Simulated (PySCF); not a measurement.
**`F[SiH2][CH2][GeH3]` in a uniform electric field**

Species: CH7FGeSi.
Structure used (PBE0-D3(BJ)/def2-SVP), in Å, numbered top down from 1:
```xyz
11
CH7FGeSi angstrom
F      3.0012    0.7571   -0.5560
Si     1.7236   -0.1362   -0.0791
C      0.1901    0.9136   -0.0817
Ge    -1.4475   -0.0320    0.4464
H      2.0200   -0.6439    1.2908
H      1.5916   -1.2710   -1.0366
H      0.0309    1.3244   -1.0925
H      0.3262    1.7673    0.6028
H     -1.3143   -0.5513    1.8901
H     -1.6883   -1.2286   -0.4930
H     -2.6469    0.9283    0.3616
```

Level: PBE0/def2-SVPD (PySCF); nuclei fixed, core orbitals frozen in the response. Permanent dipole (-1.588, -0.001, 0.298) D (1 au = 2.5417 D). Static polarisability (au):

```
x   80.97 -0.86 -2.79
y   -0.86 65.50 -0.37
z   -2.79 -0.37 64.10
```

Only the terms in μ and α are kept: μ(F) = μ + αF and ΔE = −μ·F − ½ F·αF.

(1) Apply 0.01 au along ±x, ±y and ±z in turn. Tabulate induced and total dipoles and both energy terms.

(2) For the field (-0.0070, -0.0070, 0.0020) au, what is the induced dipole, and what angle does it make with the field?

(3) At what field along the permanent dipole would the induced dipole along it equal the permanent one, in this linear picture?

(4) What field makes μF equal to kT at 298 K?

(5) A unit point charge sits 20 Å away. Estimate the induction energy −αe²/2R⁴ with the mean polarisability, treating the molecule as a point.

Answers

(1) 
```
field along  induced x (D)  induced y (D)  induced z (D)  total size (D)  −μ·F (kJ/mol)  −½F·αF (kJ/mol)
         +x          2.058         -0.022         -0.071           0.523        +16.403          -10.629
         −x         -2.058          0.022          0.071           3.665        -16.403          -10.629
         +y         -0.022          1.665         -0.009           2.333         +0.010           -8.599
         −y          0.022         -1.665          0.009           2.307         -0.010           -8.599
         +z         -0.071         -0.009          1.629           2.543         -3.078           -8.415
         −z          0.071          0.009         -1.629           2.018         +3.078           -8.415
```

(2) αF = (-1.440, -1.152, 0.382) D, at 6.2° to the field. The polarisability along this direction, F·αF/F², is 72.92 au, against a mean of 70.19 au.

(3) The polarisability along the dipole is 81.41 au, so F = 0.6357 au / 81.41 au = 0.0078 au = 0.40 V/Å; higher-order terms are ignored.

(4) kT = 0.9437 × 10⁻³ Eh, so F = 0.00148 au = 7.63 MV/cm.

(5) R = 37.79 bohr, so the energy is −70.2/(2 × 37.79⁴) Eh = -0.0452 kJ/mol. The charge–dipole term at its most favourable orientation, −μe/R², is -1.17 kJ/mol.

The structure is a single PBE0-D3(BJ)/def2-SVP conformer in the gas phase; no vibrational or solvent corrections. The calculation is non-relativistic, for germanium too.

The run behind these numbers computed excited states and ΔSCF ions as well. On one thread of an Arm Neoverse V1, shared host, this took 1.8 min of wall time.
